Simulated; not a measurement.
The platinum ion Pt2+, configuration [Kr] 4d10 4f14 5s1 5p6 5d9 (not the ground configuration).

Calculated with a radial shooting solver on a logarithmic mesh with Libxc functionals: scalar-relativistic Kohn-Sham, TASK exchange with Perdew-Wang LDA correlation, spin-polarised, spherical densities, finite nucleus; open shells are filled with parallel spins first (spin-orbit coupling, left out, can overturn this in heavy ions); meta-GGA in the generalised Kohn-Sham scheme; Fermi nuclear charge, rms radius 5.427 fm.

Energy parts (Ry):
total: -36809.6851
kinetic: 41029.5286
electron-nucleus: -91333.1792
Hartree: 14196.0444
exchange-correlation: -702.0789

Orbitals (lengths in bohr, moments of r in powers of bohr):
| orbital | occ. | eigenvalue (Ry) | <r> | <r^4> |
|---|---|---|---|---|
| 1s up | 1 | -5771.791 | 0.01716 | 4.533e-07 |
| 1s down | 1 | -5771.771 | 0.01716 | 4.533e-07 |
| 2s up | 1 | -1018.143 | 0.07240 | 0.00006682 |
| 2s down | 1 | -1018.124 | 0.07240 | 0.00006682 |
| 2p up | 3 | -882.7890 | 0.06526 | 0.00005384 |
| 2p down | 3 | -882.7709 | 0.06526 | 0.00005384 |
| 3s up | 1 | -241.4813 | 0.1872 | 0.002425 |
| 3s down | 1 | -241.4684 | 0.1872 | 0.002425 |
| 3p up | 3 | -201.9313 | 0.1883 | 0.002654 |
| 3p down | 3 | -201.9173 | 0.1883 | 0.002653 |
| 3d up | 5 | -158.8348 | 0.1706 | 0.002043 |
| 3d down | 5 | -158.8168 | 0.1706 | 0.002043 |
| 4s up | 1 | -53.85809 | 0.4157 | 0.05513 |
| 4s down | 1 | -53.82842 | 0.4157 | 0.05503 |
| 4p up | 3 | -40.81749 | 0.4424 | 0.07357 |
| 4p down | 3 | -40.78484 | 0.4422 | 0.07332 |
| 4d up | 5 | -24.87919 | 0.4685 | 0.1029 |
| 4d down | 5 | -24.83659 | 0.4680 | 0.1022 |
| 4f up | 7 | -7.10979 | 0.5149 | 0.2187 |
| 4f down | 7 | -7.04833 | 0.5128 | 0.2146 |
| 5s up | 1 | -9.58189 | 0.9515 | 1.514 |
| 5p up | 3 | -6.07974 | 1.095 | 2.786 |
| 5p down | 3 | -5.92461 | 1.100 | 2.855 |
| 5d up | 5 | -2.06222 | 1.483 | 11.17 |
| 5d down | 4 | -1.94758 | 1.506 | 12.12 |

The highest occupied level is 5d down at -26.498 eV. The spin density at the nucleus is 1425 e/bohr^3 (1s 8, 2s 1, 3s 1, 4s 1, 5s 1415). The density falls to 0.001 e/bohr^3 at r = 3.45 bohr. The electron density at the nucleus is 2.124e+06 e/bohr^3 (large components only).

Empty levels of this run are not shown, since the potential may be unsettled where no density lies.

Cost: the run behind this took 0.3 s of wall time on one thread (processor not recorded).
